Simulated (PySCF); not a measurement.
C₅H₁₀P₂Se.
SMILES with atom numbers: `[CH3:1][C:2]1=[CH:3][CH2:4][P@:5]([PH2:6])(=[Se:7])[CH2:8]1` (hydrogens: H9, H10, H11 on C1; H12 on C3; H13, H14 on C4; H15, H16 on P6; H17, H18 on C8)

All values: CAM-B3LYP/def2-SVPD (PySCF, non-relativistic), on one gas-phase PBE0-D3(BJ)/def2-SVP geometry that isn't relaxed in the solvent. The solvent is an IEF-PCM continuum (van der Waals radii × 1.2), and excitations are vertical TDDFT with non-equilibrium linear response and a frozen core. The model holds no explicit solvent molecules, cavitation or dispersion. Spin–orbit coupling is left out although an atom past zinc is present.

Gas-phase singlets (H = HOMO, L = LUMO):

```tsv
state	E (eV)	λ (nm)	f	leading configurations
S1	4.474	277	0.002	H-1→L 88%
S2	4.506	275	0.074	H→L 85%
S3	5.171	240	0.000	H→L+1 70%, H→L+8 16%
S4	5.343	232	0.002	H→L+4 38%, H-1→L+1 23%
S5	5.489	226	0.034	H-1→L+4 28%, H-1→L+1 24%, H→L+2 10%
```

Task: Give the list for acetonitrile (ε = 35.69), n² = 1.81.

Result: 
```tsv
state	E (eV)	λ (nm)	f	leading configurations	change by rank (eV)
S1	4.761	260	0.122	H→L 89%	+0.287
S2	4.808	258	0.005	H-1→L 91%	+0.302
S3	5.569	223	0.016	H→L+1 68%, H→L+3 8%	+0.398
S4	5.646	220	0.006	H→L+2 64%, H→L+8 13%	+0.303
S5	5.743	216	0.035	H-1→L+1 56%, H-1→L+2 13%, H-1→L+3 13%	+0.254
```

Task: The ground-state energy changes by -0.389 eV from gas to acetonitrile. By how much does the total energy of gas-phase S2 change?

Result: E(S2) = E(S0) + excitation energy, so it changes by -0.389 + 0.255 = -0.134 eV: it is lowered less than the ground state, which is what a blue shift means. This is the vertical state, with the slow part of the continuum still set for S0.

Task: How do the frontier levels move from gas to acetonitrile?

Result: 
```json
{"orbital": "LUMO+2", "gas (eV)": "0.95", "solvent (eV)": "1.09", "change (eV)": "+0.14", "Löwdin shares, gas": "P6 14 %, C1 13 %, Se7 11 %, C8 6 %", "Löwdin shares, solvent": "Se7 21 %, C2 16 %, C3 15 %, P5 10 %"}
{"orbital": "LUMO+1", "gas (eV)": "0.76", "solvent (eV)": "1.01", "change (eV)": "+0.25", "Löwdin shares, gas": "C3 24 %, C2 23 %, P5 8 %, C4 7 %", "Löwdin shares, solvent": "Se7 38 %, P6 10 %, C3 8 %, P5 8 %"}
{"orbital": "LUMO", "gas (eV)": "0.28", "solvent (eV)": "0.34", "change (eV)": "+0.06", "Löwdin shares, gas": "P6 40 %, Se7 20 %, P5 16 %, H15 5 %", "Löwdin shares, solvent": "P6 35 %, Se7 31 %, P5 18 %"}
{"orbital": "HOMO", "gas (eV)": "-7.16", "solvent (eV)": "-7.51", "change (eV)": "-0.35", "Löwdin shares, gas": "Se7 72 %, P6 13 %, P5 12 %", "Löwdin shares, solvent": "Se7 70 %, P6 15 %, P5 11 %"}
{"orbital": "HOMO-1", "gas (eV)": "-7.33", "solvent (eV)": "-7.71", "change (eV)": "-0.38", "Löwdin shares, gas": "Se7 76 %, P5 14 %", "Löwdin shares, solvent": "Se7 76 %, P5 13 %"}
{"orbital": "HOMO-2", "gas (eV)": "-8.70", "solvent (eV)": "-8.35", "change (eV)": "+0.35", "Löwdin shares, gas": "C3 31 %, C2 29 %, C4 7 %, C1 6 %", "Löwdin shares, solvent": "C3 32 %, C2 29 %, C4 8 %, C1 6 %"}
{"orbital": "HOMO-3", "gas (eV)": "-9.70", "solvent (eV)": "-9.66", "change (eV)": "+0.04", "Löwdin shares, gas": "P6 45 %, Se7 21 %, P5 14 %, H16 6 %", "Löwdin shares, solvent": "P6 48 %, Se7 18 %, P5 13 %, H16 7 %"}
```

The HOMO–LUMO gap goes from 7.44 to 7.84 eV. Rows go by rank; for LUMO+1 and LUMO+2 the atom shares or the degeneracy differ between the runs, so the row needn't follow one orbital.

Time and hardware: of two timed runs behind this (TDDFT CAM-B3LYP/def2-SVPD; inputs of 18 atoms), the shorter needed 2.4 min of wall time and the longer 7.7 min, on one thread of Arm Neoverse N1. The hosts were shared with other jobs.
